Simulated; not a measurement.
No94+, configuration [He] 2s2 2p3.5 3s0.5 (fractional occupations, a model configuration).

All-electron calculation, Dirac Kohn-Sham, HCTH/407, spin-unpolarised, spherical densities, finite nucleus; open shells fill j = l - 1/2 first; Fermi nuclear charge, rms radius 5.9 fm (estimated from 0.836 A^(1/3) + 0.57 fm). Program: a radial shooting solver on a logarithmic mesh with Libxc functionals.

Energy parts (eV):
part                       energy
total                  -561073.39
kinetic                 822191.99
electron-nucleus      -1401859.23
Hartree                  23432.71
exchange-correlation     -4838.86

Orbitals (lengths in bohr, moments of r in powers of bohr; <r^-3> diverges for s and p1/2; r(90%) holds 90 % of the orbital's charge):
orbital  occ.  eigenvalue (eV)      <r>       <r^4>  <r^-3>  r(90%)
1s1/2       2        -161463.3  0.01161   1.100e-07       -  0.0218
2s1/2       2        -40041.63  0.04687  0.00001286       -  0.0747
2p1/2       2        -39461.65  0.03714   6.918e-06       -  0.0637
2p3/2     1.5        -32630.90  0.04822  0.00001542   55080  0.0781
3s1/2     0.5        -16536.18   0.1147   0.0003456       -   0.169

The highest occupied level is 3s1/2 at -16536.2 eV. Summed over all electrons, <r^2> = 0.02111 bohr^2, which gives a Langevin (diamagnetic) susceptibility term of -0.0167 x 10^-6 cm^3/mol. The electron density at the nucleus is 1.393e+07 e/bohr^3. The density falls to 0.001 e/bohr^3 at r = 0.33 bohr.

The run behind this took 0.04 s of wall time on one thread (processor not recorded).
